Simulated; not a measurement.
`C#CB[SiH2][SeH]` + H–F → `C#CBF` + `[SiH3][SeH]` at 298.15 K and 1 bar (cleavage of the B–Si bond).

Program: an electronic-structure code. Geometries: PBE0-D4/def2-TZVP. ΔE: electronic, gas phase. CBS: MP2 limit from def2 TZ/QZ plus the TZ coupled-cluster correction, frozen cores. This one scheme is used for every species. For Se outer-core shells are correlated without core-valence functions, which leaves a few kJ/mol of doubt a bond. Scalar relativity is left out up to krypton. One conformer a species, not always the lowest. Close contacts that the SMILES don't draw, and that count in the energies: Se···B 2.28 Å in `C#CB[SiH2][SeH]`.

```json
{"species": "`C#CB[SiH2][SeH]`", "CCSD(T)/CBS energy (Eh)": "-2793.63519", "H − E (kJ/mol)": "173.0", "S (J/(mol·K))": "357.6"}
{"species": "H–F", "CCSD(T)/CBS energy (Eh)": "-100.39570", "H − E (kJ/mol)": "33.5", "S (J/(mol·K))": "173.6"}
{"species": "`C#CBF`", "CCSD(T)/CBS energy (Eh)": "-201.88373", "H − E (kJ/mol)": "103.9", "S (J/(mol·K))": "279.8"}
{"species": "`[SiH3][SeH]`", "CCSD(T)/CBS energy (Eh)": "-2692.20088", "H − E (kJ/mol)": "99.8", "S (J/(mol·K))": "286.6"}
```

H − E and S are ideal-gas, rigid-rotor, harmonic terms from PBE0-D4/def2-TZVP, for one conformer and one mirror image of each species. 1 Eh = 2625.50 kJ/mol, R = 8.31446 J/(mol·K).

Q: By hand: ΔE, ΔH, ΔS and ΔG.

A: ΔE = (-201.88373) + (-2692.20088) − (-2793.63519) − (-100.39570) = -0.05372 Eh = -141.0 kJ/mol. Δ(H − E) = 103.9 + 99.8 − 173.0 − 33.5 = -2.8, so ΔH = -143.8 kJ/mol. ΔS = 279.8 + 286.6 − 357.6 − 173.6 = 35.2 J/(mol·K). ΔG = -143.8 − 298.15 × (35.2)/1000 = -154.3 kJ/mol.

Q: By hand: the equilibrium constant, and the temperature at which ΔG would vanish if ΔH and ΔS stayed fixed.

A: log₁₀ K = −ΔG/(RT ln 10) = 27.0. ΔH and −TΔS have one sign here, so there is no such temperature.

ΔH outweighs TΔS. A doubt of 5 kJ/mol in ΔE shifts log₁₀ K by 0.9 here. Other conformers and mirror images would add mixing entropy, several J/(mol·K) or more a flexible species. These are equilibria of isolated gas molecules and say nothing of rates. Largest T1 diagnostic: 0.015 (customary marks: 0.02 for closed shells, 0.045 for open ones).

Wall times of runs on species here (2 to 10 atoms): PBE0-D4/def2-TZVP relaxation (4 runs), 0.76 to 45 s each; PBE0-D4/def2-TZVP vibrational analysis (4 runs), 1.2 s to 3.3 min each. They ran on 2 to 4 threads of Arm Neoverse V1 (where recorded). Some hosts were shared with other jobs. The program was a development build.
